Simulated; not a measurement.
A set of 12 reactions (ligand exchange), with CCSD(T)/CBS values in kJ/mol:

| reaction | ΔE |
| --- | --- |
| `[F][Zn][N]([SiH3])[SiH3]` + HCl → `[SiH3][N]([SiH3])[Zn][Cl]` + H–F | -66.8 |
| `[SiH3][SiH2][CH2][InH2]` + `OC(O)=[Se]` → `OC(=[Se])O[SiH3]` + `[SiH3][CH2][InH2]` | -75.3 |
| `C[Se][Ga]([Cl])[Cl]` + HCl → `[Cl][Ga]([Cl])[Cl]` + `C[SeH]` | 4.1 |
| `[CH3][Mo](=[NH])(=[NH])[NH2]` + HCl → `[NH]=[Mo](=[NH])([NH2])[Cl]` + CH₄ | -148.8 |
| `[SiH3][SiH2][CH2][InH2]` + `OB(S)Cl` → `[SiH3]OB(S)Cl` + `[SiH3][CH2][InH2]` | -74.3 |
| `[F][Al]([O][SiH3])[O][SiH3]` + H–F → `[F][Al]([F])[O][SiH3]` + `O[SiH3]` | -19.0 |
| `[NH2][GaH][NH][SnH3]` + CH₃SH → `C[S][SnH3]` + `[NH2][GaH][NH2]` | -48.9 |
| `[F][Zn][N]([SiH3])[SiH3]` + HCl → `[F][Zn][Cl]` + `[SiH3]N[SiH3]` | -89.5 |
| `O[SiH2][InH][F]` + `[NH2][ZnH]` → `O[SiH2][NH][ZnH]` + `[F][InH2]` | -57.4 |
| `[F][Sn]([SH])([Cl])[Cl]` + CH₃OH → `C[O][Sn]([SH])([Cl])[Cl]` + H–F | 17.4 |
| `[SiH3][CH2][AlH][GaH2]` + HCl → `[SiH3][CH2][AlH][Cl]` + `[GaH3]` | -143.9 |
| `[CH3][SnH2][NH][SiH3]` + `N=CO` → `[CH3][SnH2][O]C=N` + `N[SiH3]` | -10.2 |

Computed with an electronic-structure code on PBE0-D4/def2-TZVP structures; ΔE is electronic, products minus reactants. CBS: MP2 limit from def2 TZ/QZ plus the TZ coupled-cluster correction, frozen cores. This one scheme is used for every species. DFT in def2-TZVPP. B3LYP here is the variant with VWN-RPA as its local correlation; programs differ in this. Elements past krypton have def2 core potentials. For Ga, In, Mo, Se, Sn outer-core shells are correlated without core-valence functions, which leaves a few kJ/mol of doubt a bond. Scalar relativity is left out up to krypton. Each species was taken in one conformer, which may not be the lowest.

Task: Give the mean, mean absolute and largest difference (level minus CCSD(T)/CBS, kJ/mol) for: r2SCAN-D4, PBE0-D4, ωB97M-V, r2SCAN, PBE0, B3LYP, HF/def2-TZVPP, MP2/def2-TZVPP, CCSD/def2-TZVPP, CCSD(T)/def2-TZVPP, HF/def2-QZVPP, SCS-MP2/def2-QZVPP, HF/CBS(def2), MP2/CBS(def2). (Best estimate.)

Result: Computed: 
```tsv
level	mean	mean absolute	largest
r2SCAN-D4	0.5	5.7	10.9
PBE0-D4	3.6	6.5	16.2
ωB97M-V	-1.6	4.2	10.0
r2SCAN	0.1	6.2	13.0
PBE0	2.3	7.5	13.8
B3LYP	-2.8	9.6	19.0
HF/def2-TZVPP	-16.0	19.9	-44.1
MP2/def2-TZVPP	-3.1	6.2	-15.0
CCSD/def2-TZVPP	-0.8	5.0	-8.5
CCSD(T)/def2-TZVPP	0.8	3.4	9.7
HF/def2-QZVPP	-16.4	20.6	-45.6
SCS-MP2/def2-QZVPP	-5.0	6.9	-16.5
HF/CBS(def2)	-16.4	20.7	-45.8
MP2/CBS(def2)	-3.8	5.3	-18.6
```

The largest T1 diagnostic in the set is 0.022, for `[CH3][Mo](=[NH])(=[NH])[NH2]` (customary mark 0.02).

CCSD(T)/CBS is a level of theory with its own doubt, and the functionals carry their triple-zeta basis error, so these figures describe this set and don't rank the functionals.

Wall-clock times of runs on species here (2 to 13 atoms): PBE0-D4/def2-TZVPP single point (39 runs), 0.15 to 8.5 s each on 2 to 4 threads, plus one NVIDIA H100 GPU for one of the runs; wB97M-V/def2-TZVPP single point (39 runs), 0.55 to 27 s each on 2 to 4 threads, plus one NVIDIA H100 GPU for one of the runs; MP2/def2-QZVPP single point (23 runs), 4.3 s to 2.5 min each on 2 to 4 threads, plus one NVIDIA H100 GPU for one of the runs; PBE0-D4/def2-TZVP vibrational analysis (35 runs), 1.2 s to 5.2 min each on 2 to 4 threads. They ran on various AMD EPYC, Arm Neoverse and Intel Xeon processors (where recorded). Some hosts and some GPUs were shared, so the times are rough. The program was a development build.
